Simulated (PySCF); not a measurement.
Computed structure and properties of [Gd(CN)2]+

System: [Gd(CN)2]+ (singlet in the valence; each metal's 4f electrons, 7 of them, lie in its core potential, out of spins and levels); start: displaced along the imaginary mode (C2v). Method: PySCF 2.14.0, RKS BP86, Gd lcecp-1-SVP with ECP53, C def2-SVP, N def2-SVP; non-relativistic Hamiltonian with scalar-relativistic core potentials where named; density fitting; no spin-orbit coupling.

Input of the relaxation:

```python
mol = gto.M(atom='''
Gd    -0.03168    -0.00179    -0.00000
C      0.24960     0.01413     2.35467
N     -0.03525    -0.00200     3.54122
C      0.24960     0.01413    -2.35467
N     -0.03525    -0.00200    -3.54122''',
    basis={'Gd': 'lcecp-1-SVP', 'C': 'def2-SVP', 'N': 'def2-SVP'},
    ecp={'Gd': 'lcecp-1-SVP'},
    charge=1, spin=0)
mf = dft.RKS(mol, xc='B88,P86')
mf.grids.atom_grid = (50, 194)  # f atoms: unpruned, at least (60, 302)
mf = mf.density_fit()  # fitting sets: Gd AutoAux, C def2-universal-JKFIT, N def2-universal-JKFIT
mf.conv_tol = 1e-08; mf.max_cycle = 55
mf.kernel(dm0)  # dm0: converged density of the start geometry
# quasi-Newton relaxation in Cartesian coordinates to a largest gradient under 0.00045 Eh/bohr, steps kept in the point group
```

Run from Python with OMP_NUM_THREADS=2; the lines above give its settings. Where DIIS fails, smearing, a level shift and second-order steps follow.
It took 2.9 min on 2 threads of Intel(R) Xeon(R) Platinum 8259CL CPU @ 2.50GHz (Skylake/Cascade Lake) (shared host), from the converged density of the start.

Course of the relaxation:

| step | energy above end (eV) | largest force component within the symmetry (eV/Å) |
| --- | --- | --- |
| 0 | 0.7750 | 3.166 |
| 1 | 0.6891 | 3.355 |
| 2 | 0.5559 | 0.649 |
| 3 | 0.4340 | 1.099 |
| 4 | 0.2613 | 1.906 |
| 5 | 0.1671 | 1.074 |
| 6 | 0.1141 | 0.313 |
| 7 | 0.0978 | 0.142 |
| 20 | 0.0033 | 0.306 |
| 21 | 0.0014 | 0.134 |
| 22 | 0.0005 | 0.137 |
| 23 | 0.0001 | 0.048 |
| 24 | 0.0000 | 0.049 |
| 25 | 0.0000 | 0.003 |
(The steps between are left out.)

Relaxed geometry (C2v):

```xyz
5

Gd   -1.2602   -0.0713    0.0000
C     0.0855    0.0048    1.8320
N     0.7431    0.0421    2.8162
C     0.0855    0.0048   -1.8320
N     0.7431    0.0421   -2.8162
```

| contact | Å |
| --- | --- |
| Gd1–C2 (CN) | 2.274 |
| Gd1–C4 (CN) | 2.274 |

On the finer grid (75, 302):

```json
{
 "HOMO": "-12.64 eV",
 "LUMO": "-9.21 eV",
 "Dipole about the centre of mass": "7.80 D",
 "Set of Mulliken populations of Gd1 outside the core potential": "s 2.29, p 6.11, d 1.11, f 0.03",
 "D3(BJ) dispersion energy (not in the energies)": "-0.235 eV"
}
```

| atom | Mulliken (e) | Löwdin (e) | spin (e) |
| --- | --- | --- | --- |
| Gd1 | 1.46 | 1.23 | 0.00 |
| C2 | -0.29 | -0.23 | 0.00 |
| N3 | 0.06 | 0.11 | 0.00 |
| C4 | -0.29 | -0.23 | 0.00 |
| N5 | 0.06 | 0.11 | 0.00 |

The 4f levels lie in the core potential and are missing. Their spin isn't counted.

On the grid (50, 194), as all that follows. Harmonic modes: a minimum within the noise of the softest modes; lowest 45 cm⁻¹ (negative: unstable), highest 2147 cm⁻¹, zero-point energy 0.354 eV.

Taking off one CN (charge -1, singlet; the rest: singlet) in vacuum, both parts rigid, costs 13.64 eV; the small basis without counterpoise inflates it. Most of it is the attraction of opposite charges; other ways to part are cheaper, and one spin state was tried for the rest.

Rigid scan of CN along the line from its metal, all other atoms held (where the atom bridges, its other bond changes as well):

distance to C2 (Å), energy (eV) and a bar:
```
     1.97      0.881 #######
     2.07      0.344 ###
     2.17      0.076 #
     2.27      0.000 
     2.37      0.060 #
     2.47      0.213 ##
     2.67      0.682 ######
     2.97      1.527 #############
     3.37      2.571 ######################
     3.87      3.540 ##############################
```

One start shape was tried, so this needn't be the lowest isomer.

An lcecp potential fixes the number of 4f electrons, so in runs with it no electron can move into or out of that shell.
